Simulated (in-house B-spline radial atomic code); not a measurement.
Ac IV (Ac3+): [Ne] 3s2 (3p1/2)1 (3p3/2)4 3d10 4s2 4p6 4d10 4f14 5s2 5p6 5d10 6s2 6p6 7s1 (with a hole in an inner shell)

All numbers are computed (Dirac-Hartree-Fock, average of the jj configuration; Fermi nucleus of rms radius 5.66974 fm) with an all-electron radial atomic-structure program (B-spline basis), not measured.

Z_r = [3n² - l(l+1)]/(2<r>); Z_e = n√(-2ε); the last column is Slater's effective charge. Values are occupation-weighted means over j. An effective charge above Z reflects the relativistic contraction of the inner shells.

```tsv
shell	electrons	ε (eV)	<r> (bohr)	Z_r	Z_e	Slater
1s	2	-107700	0.01433	104.67	88.97	88.70
2s	2	-20154	0.05938	101.04	76.98	84.85
2p	6	-17220	0.05488	91.10	71.15	84.85
3s	2	-5162.5	0.154	87.65	58.44	78.10
3p	5	-4225	0.1591	78.57	52.87	78.10
3d	10	-3434.5	0.1436	73.13	47.66	68.85
4s	2	-1366.6	0.3349	71.66	40.09	62.10
4p	6	-1078.7	0.3562	64.56	35.62	62.10
4d	10	-741.5	0.3714	56.55	29.53	50.85
4f	14	-392.34	0.3694	48.73	21.48	39.45
5s	2	-334.33	0.7085	52.93	24.79	32.35
5p	6	-242.12	0.7879	46.33	21.09	32.35
5d	10	-128.41	0.9317	37.03	15.36	18.85
6s	2	-79.126	1.557	34.67	14.47	12.25
6p	6	-52.817	1.832	28.93	11.82	12.25
7s	1	-24.795	3.442	21.35	9.45	5.20
```

The least bound orbital is 7s1/2 at -24.8 eV, and it is also the most diffuse (<r> = 3.442 bohr). The part-filled 3p shell lies below the filled 6p shell in orbital energy.

For the 1s electron the small component carries 11.8 % of the norm, the zero-frequency Breit interaction raises the level by 449.9 eV, self-energy by 306.5 eV, and vacuum polarisation lowers it by 72.88 eV.

The calculation behind this took 2.9 s (wall time) on one thread (processor not recorded).
